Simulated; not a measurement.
Values are calculated unless marked as measured or tabulated.
No+, configuration [Rn] 5f14 7s1. Code: a radial shooting solver on a logarithmic mesh with Libxc functionals. Model: scalar-relativistic Kohn-Sham, exchange-only B88, spin-polarised, spherical densities, finite nucleus; open shells are filled with parallel spins first (spin-orbit coupling, left out, can overturn this in heavy ions); Fermi nuclear charge, rms radius 5.9 fm (estimated from 0.836 A^(1/3) + 0.57 fm).

Local quantities along the radius. ELF = 1/(1 + alpha^2) is the electron localisation function; alpha = (tau - tau_W)/tau_unif compares the Pauli kinetic energy density with that of the uniform gas (summed over spins). tau is taken from the large components.

r (bohr),ELF,alpha
0.0006781,1.000,0.01560
0.0007957,1.000,0.01696
0.0009338,1.000,0.01859
0.001096,1.000,0.02059
0.001276,0.999,0.02292
0.001497,0.999,0.02599
0.001757,0.999,0.02989
0.002062,0.999,0.03496
0.002419,0.998,0.04167
0.002839,0.997,0.05075
0.003332,0.996,0.06335
0.00391,0.993,0.08131
0.004588,0.989,0.1076
0.005384,0.979,0.1473
0.006268,0.960,0.2050
0.007356,0.918,0.2995
0.008632,0.833,0.4484
0.01013,0.688,0.6733
0.01189,0.513,0.9738
0.01395,0.381,1.274
0.01637,0.335,1.409
0.01921,0.379,1.279
0.02254,0.500,1.000
0.02646,0.639,0.7514
0.03105,0.729,0.6092
0.03614,0.748,0.5812
0.04241,0.685,0.6775
0.04977,0.534,0.9339
0.05841,0.382,1.272
0.06854,0.359,1.335
0.08044,0.486,1.028
0.09439,0.645,0.7424
0.1108,0.699,0.6562
0.13,0.605,0.8085
0.1525,0.398,1.229
0.1776,0.328,1.433
0.2084,0.483,1.034
0.2446,0.670,0.7015
0.287,0.706,0.6461
0.3368,0.573,0.8631
0.3952,0.340,1.392
0.4638,0.318,1.464
0.5443,0.530,0.9417
0.6387,0.640,0.7493
0.7496,0.593,0.8286
0.8796,0.499,1.002
1.024,0.457,1.090
1.202,0.479,1.043
1.41,0.508,0.9843
1.655,0.480,1.041
1.942,0.374,1.294
2.279,0.233,1.816
2.674,0.147,2.409
3.138,0.157,2.317
3.683,0.286,1.581
4.322,0.511,0.9779
5.032,0.682,0.6826
5.905,0.754,0.5710
6.929,0.725,0.6163
8.131,0.564,0.8801
9.542,0.261,1.683

On this mesh the ELF has minima near r = 0.016, 0.069, 0.18, 0.46, 1.0, 2.7 bohr, which separate the shells, and maxima near 0.036 (0.75), 0.11 (0.70), 0.29 (0.71), 0.64 (0.64), 1.4 (0.51), 5.9 (0.75).

The calculation behind this took 0.45 s of wall time on one thread (processor not recorded).
